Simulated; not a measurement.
C$_{3}$H$_{11}$ClO$_{3}$Si$_{2}$ (`CO[Si@H](O)C[Si@@H](Cl)OC`) from Hartree–Fock to CCSD(T)

```xyz
20

C    -1.654    2.364   -0.210
O    -0.606    1.525    0.209
Si   -0.754    0.385    1.376
O    -1.102    1.046    2.842
C     0.908   -0.425    1.463
Si    1.645   -0.764   -0.194
Cl    3.298   -1.996   -0.006
O     0.508   -1.533   -1.077
C     0.690   -1.955   -2.410
H    -1.918    3.088    0.568
H    -2.550    1.788   -0.474
H    -1.326    2.911   -1.095
H    -1.862   -0.544    1.022
H    -2.013    1.019    3.135
H     0.828   -1.364    2.020
H     1.584    0.229    2.024
H     2.144    0.440   -0.894
H     1.013   -1.127   -3.051
H    -0.265   -2.331   -2.780
H     1.432   -2.757   -2.470
```

The species carries charge 0 and has multiplicity 1. Geometry: relaxed with PBE0-D4/def2-TZVP. It is one conformer, not always the lowest. Frozen core, restricted reference, the Gaussian-basis code of the program. CBS rows extrapolate triple and quadruple zeta; past MP2 they add the triple-zeta difference.

```tsv
basis	HF (Eh)	MP2 corr.	CCSD corr.	(T)	CCSD(T) total
def2-SVP	-1381.56855	-1.29569	-1.38280	?	?
def2-TZVPP	?	?	?	-0.06643	?
def2-QZVPP	-1382.41363	-1.78925	–	–	–
CBS(def2)	-1382.42026	-1.88576	-1.95981	as TZ	-1384.44650
```

Q: Fill in the withheld values. (An estimate is asked.)

A: The calculation gave: def2-SVP (T): -0.03442; def2-SVP CCSD(T) total: -1382.98577; def2-TZVPP HF (Eh): -1382.36553; def2-TZVPP MP2 corr.: -1.65895; def2-TZVPP CCSD corr.: -1.73300; def2-TZVPP CCSD(T) total: -1384.16496.

Wall times of runs on this molecule (20 atoms): PBE0-D4/def2-SVP single point, 1.6 s; PBE0-D4/def2-TZVPP single point, 2.1 s; CCSD(T)/def2-SVP single point, 2.6 s; MP2/def2-QZVPP single point, 6.5 s; CCSD(T)/def2-TZVPP single point, 31 s; PBE0-D4/def2-TZVP relaxation, 34 s. They ran on one NVIDIA H100 GPU, with 4 threads (processor not recorded). Some GPUs were shared with other jobs. The program was a development build.
